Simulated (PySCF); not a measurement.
Species: C₄H₅Cl₂F.
SMILES with atom numbers: `[F:1][C@@H:2]1[CH2:3][C@H:4]1[CH:5]([Cl:6])[Cl:7]` (hydrogens: H8 on C2; H9, H10 on C3; H11 on C4; H12 on C5)

Structure used (GFN2-xTB), in Å, numbered top down from 1:
```
atom  x, y, z in Å
F1    -1.4998    1.5816    1.1377
C2    -0.9305    0.8909    0.1169
C3    -1.1932   -0.5733    0.0215
C4     0.1623   -0.0781    0.4614
C5     1.3381   -0.2170   -0.4538
Cl6    2.0702   -1.8346   -0.2740
Cl7    2.5649    1.0250   -0.0886
H8    -0.8651    1.5128   -0.7668
H9    -1.8236   -1.0211    0.7731
H10   -1.2909   -1.0071   -0.9607
H11    0.4041   -0.1772    1.5121
H12    1.0649   -0.1025   -1.5049
```

Computed at PBE0/pcSseg-1 (PySCF, non-relativistic), with Q(35Cl) = −0.0817 b: Cl6, 35Cl (I = 3/2): χzz = -78.87 MHz, η = 0.031; Cl7, 35Cl (I = 3/2): χzz = -78.95 MHz, η = 0.030.

Problem. Where would the pure quadrupole (NQR) lines of 35Cl at Cl6 fall for the rigid, isolated species?

Solution. From ν = (|χ|/2)√(1 + η²/3): ν = 39.44 MHz (alkyl chlorine). For 37Cl the ratio of quadrupole moments, 0.7881, gives 31.08 MHz.

Problem. Find the zero-field quadrupole resonance frequencies of 35Cl at Cl7.

Solution. From ν = (|χ|/2)√(1 + η²/3): ν = 39.48 MHz (alkyl chlorine). For 37Cl the ratio of quadrupole moments, 0.7881, gives 31.12 MHz.

Problem. Apply the simplest Townes–Dailey estimate (no s hybridisation, no π bonding), ionic character = 1 − χzz/χ0, where χ0 is the coupling for one missing p electron along the bond: −109.74 MHz for 35Cl.

Solution. Cl6 on C5: 1 − (-78.87)/(-109.74) = 0.28; Cl7 on C5: 1 − (-78.95)/(-109.74) = 0.28. In this model a purely covalent bond gives χ0 and a free halide ion gives zero; s hybridisation or π bonding, where present, is counted here as ionic character.

In a crystal, neighbours and librations shift these lines. GFN2-xTB bond lengths can be off by several hundredths of an ångström, more for odd bonds, and the gradients follow them. With a basis this small, the couplings can be 20 % off.

One conformer stands for the species.

The PBE0/pcSseg-1 NMR shielding run behind this (12 atoms in its input) took 33 s on one thread of Arm Neoverse N1, with a peak memory of 0.73 GiB. The host was shared, so the time is rough.
